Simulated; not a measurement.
Cl₂Zn (SMILES [Cl][Zn][Cl]), singlet, at a GFN2-xTB geometry (such geometries of metal compounds can be far from the true shape).

Here is a job for the program.
Input:
```yaml
crystal:
  periodic: [false, false, false]
  atoms:
    - {symbol: Zn, position_ang: [0.10825094, 0.38059368, 0.21210131]}
    - {symbol: Cl, position_ang: [1.30904056, -0.00597581, -1.49586408]}
    - {symbol: Cl, position_ang: [-1.50007163, -0.66566009, 1.12156766]}
basis:
  gaussian:
    orbitals: 6-31G
hamiltonian:
  xc: {name: wB97M-V}
```

**Question.** What does this run give for the number of basis functions, total energy?

**Answer.** 
The number of basis functions is 55 and the total energy is -2699.3566 Eh.
